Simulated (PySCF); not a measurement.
Vertical excitation energies

Species: C6H14OP (charge +1).
SMILES: `COC[P@H+](C)C1CC1`

Method used: PySCF 2.14.0, density-fitted response routines, TDDFT CAM-B3LYP/def2-SVPD, vertical, gas phase, core orbitals frozen in the response. Isolated species at its PBE0-D3(BJ)/def2-SVP geometry (one conformer only). Torsions of this conformer, `[CH3:1][O:2][CH2:3][P@H+:4]([CH3:5])[CH:6]1[CH2:7][CH2:8]1`: C1–O2–C3–P4 -179°, O2–C3–P4–C5 -51°, C3–P4–C6–C7 -83°.

```json
{"state": "S1", "E (eV)": "7.43", "E (hartree)": "0.2729", "f": "0.0037", "|μ| (D)": "0.36", "main configurations (H = HOMO, L = LUMO)": "H→L+2 (78%), H→L+4 (12%)"}
{"state": "S2", "E (eV)": "7.70", "E (hartree)": "0.2829", "f": "0.0087", "|μ| (D)": "0.55", "main configurations (H = HOMO, L = LUMO)": "H→L (85%), H→L+1 (9%)"}
{"state": "S3", "E (eV)": "8.10", "E (hartree)": "0.2977", "f": "0.0094", "|μ| (D)": "0.55", "main configurations (H = HOMO, L = LUMO)": "H→L+1 (77%)"}
{"state": "S4", "E (eV)": "8.43", "E (hartree)": "0.3098", "f": "0.023", "|μ| (D)": "0.84", "main configurations (H = HOMO, L = LUMO)": "H→L+3 (51%), H-1→L (16%), H→L+5 (10%)"}
{"state": "S5", "E (eV)": "8.46", "E (hartree)": "0.3109", "f": "0.0089", "|μ| (D)": "0.53", "main configurations (H = HOMO, L = LUMO)": "H-1→L (67%), H→L+3 (13%)"}
{"state": "S6", "E (eV)": "8.60", "E (hartree)": "0.3161", "f": "0.013", "|μ| (D)": "0.63", "main configurations (H = HOMO, L = LUMO)": "H-1→L+2 (68%), H-1→L+3 (9%)"}
{"state": "S7", "E (eV)": "8.74", "E (hartree)": "0.3212", "f": "0.0009", "|μ| (D)": "0.17", "main configurations (H = HOMO, L = LUMO)": "H-2→L (66%), H-2→L+2 (12%)"}
{"state": "S8", "E (eV)": "8.79", "E (hartree)": "0.3232", "f": "0.036", "|μ| (D)": "1.04", "main configurations (H = HOMO, L = LUMO)": "H→L+4 (33%), H-1→L+1 (26%)"}
{"state": "S9", "E (eV)": "8.85", "E (hartree)": "0.3252", "f": "0.137", "|μ| (D)": "2.02", "main configurations (H = HOMO, L = LUMO)": "H-1→L+1 (45%), H→L+4 (19%)"}
{"state": "S10", "E (eV)": "8.94", "E (hartree)": "0.3285", "f": "0.0067", "|μ| (D)": "0.44", "main configurations (H = HOMO, L = LUMO)": "H-2→L+1 (38%), H-2→L+2 (23%), H-2→L+3 (8%)"}
```

Triplets (Tamm–Dancoff): T1 7.07 eV, H→L+2 (68%), H→L+4 (17%); T2 7.57 eV, H→L (74%), H→L+1 (13%); T3 7.95 eV, H→L+1 (67%), H→L (13%); T4 8.15 eV, H-1→L (39%), H-1→L+1 (26%), H-1→L+4 (8%).

The lowest singlet comes at 167 nm (717 kJ/mol) in the vacuum ultraviolet; it is very weak; its leading configuration is HOMO→LUMO+2 (78%). The most intense listed level is S9 at 8.85 eV (140 nm, f = 0.137), 1.42 eV above S1. Löwdin shares by element: HOMO oxygen 58%, carbon 21% or more, hydrogen 6% or more (atoms not listed hold the other 15%); LUMO phosphorus 28%, hydrogen 22% or more, carbon 14% or more (atoms not listed hold the other 36%). The oscillator strengths of these states sum to 0.247; summed over the whole spectrum of an exact calculation they would give the number of electrons, 72 (Thomas–Reiche–Kuhn). The listed states span 1.51 eV, and the widest gap between neighbours is 0.40 eV (S2 to S3). Weighted by f, the mean energy of these states is 8.69 eV. All these states lie below the vertical ionisation energy of 14.27 eV (ΔSCF). Singlets were solved by full linear response, triplets in the Tamm–Dancoff approximation.

Run time: the TDDFT CAM-B3LYP/def2-SVPD run behind this (22 atoms in its input) took 6.7 min (wall time) on one thread of Arm Neoverse V1, with a peak memory of 1.5 GiB. The host was shared, so the time is rough.
